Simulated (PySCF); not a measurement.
Ranking problems on computed properties.

Species are written as SMILES; each is one conformer at its optimised geometry, gas phase, non-relativistic unless stated; the electronic structure was computed with PySCF and density fitting.

The conformers computed, where there is a choice (atom-mapped SMILES and torsion angles):
- `[CH2:1]=[N:2][SiH2:3][C:4]#[N:5]`: C1–N2–Si3–C4 118°
- `[F:1]/[CH:2]=[CH:3]\[CH2:4][F:5]`: C2–C3–C4–F5 129°
- `[SiH3:1][SiH:2]([SiH3:3])[O:4][GeH3:5]`: Si1–Si2–O4–Ge5 176°
- `[CH2:1]=[CH:2][CH:3]([F:4])[F:5]`: C1–C2–C3–F4 7°
- `[F:1][C:2]([F:3])([F:4])[O:5][c:6]1[cH:7][cH:8][cH:9][cH:10][cH:11]1`: F1–C2–O5–C6 60°, C2–O5–C6–C7 -178°

Problem. Rank by static isotropic polarisability, highest first (CAM-B3LYP/def2-SVPD at PBE0-D3(BJ)/def2-SVP geometries).
A. `[SiH3][SiH]([SiH3])[O][GeH3]`
B. `C=[CH][Cu]<-[n]1ccccc1`
C. `C=N[SiH2]C#N`
D. `F/C=C\CF`

Solution. A (123.3 au), B (116.0 au), C (60.5 au), D (39.9 au).

Problem. Rank by lowest triplet excitation (Tamm–Dancoff), highest first (TDA CAM-B3LYP/def2-SVPD at PBE0-D3(BJ)/def2-SVP geometries).
A. `C=N[SiH2]C#N`
B. `[SiH3][SiH]([SiH3])[O][GeH3]`
C. `C=[CH][Cu]<-[n]1ccccc1`
D. `F/C=C\CF`

Solution. B (5.08 eV), D (4.35 eV), A (3.48 eV), C (3.27 eV).

Problem. Rank by electronic spatial extent ⟨r²⟩ about the centre of nuclear charge, lowest first (CAM-B3LYP/def2-SVPD at PBE0-D3(BJ)/def2-SVP geometries).
A. `[SiH3][SiH]([SiH3])[O][GeH3]`
B. `F/C=C\CF`
C. `C([SiH2]N=C)#N`
D. `C=CC(F)F`

Solution. D (394 bohr²), B (472 bohr²), C (617 bohr²), A (1949 bohr²).

Problem. Rank by smallest rotational constant, lowest first (PBE0-D3(BJ)/def2-SVP).
A. `[SiH3][SiH]([SiH3])[O][GeH3]`
B. `C=CC(F)F`
C. `C=N[SiH2]C#N`
D. `FC(Oc1ccccc1)(F)F`
E. `F/C=C\CF`

Solution. A (0.552 GHz), D (0.604 GHz), C (1.935 GHz), E (2.379 GHz), B (3.125 GHz).

Problem. Give the two extremes of that set in cm⁻¹.

Solution. `[SiH3][SiH]([SiH3])[O][GeH3]`: 0.0184 cm⁻¹; `C=CC(F)F`: 0.1043 cm⁻¹.

Problem. Rank by HOMO energy, lowest first (CAM-B3LYP/def2-SVPD at PBE0-D3(BJ)/def2-SVP geometries).
A. `F/C=C\CF`
B. `C=[CH][Cu]<-[n]1ccccc1`
C. `C=CC(F)F`
D. `[SiH3][SiH]([SiH3])[O][GeH3]`

Solution. C (-9.79 eV), A (-9.29 eV), D (-8.70 eV), B (-6.83 eV).

Problem. Rank by vertical ionisation energy, highest first (ΔSCF CAM-B3LYP/def2-SVPD at PBE0-D3(BJ)/def2-SVP geometries).
A. `F/C=C\CF`
B. `C([SiH2]N=C)#N`
C. `C=CC(F)F`
D. `[SiH]([SiH3])([O][GeH3])[SiH3]`

Solution. C (10.92 eV), A (10.41 eV), B (10.13 eV), D (9.28 eV).

Problem. By how much do the two ends of that ranking differ?

Solution. By 1.64 eV, between `C=CC(F)F` and `[SiH3][SiH]([SiH3])[O][GeH3]`.

Wall time of the runs: PBE0-D3(BJ)/def2-SVP geometry optimisation (5 runs, 9 to 16 atoms), 14 s to 2.5 min each; TDDFT CAM-B3LYP/def2-SVPD (5 runs, 9 to 17 atoms), 16 s to 2.3 min each. They ran on 1 to 2 threads of various Arm Neoverse and Intel Xeon processors (where recorded). Each time covers all that its run computed. Some hosts were shared with other jobs.
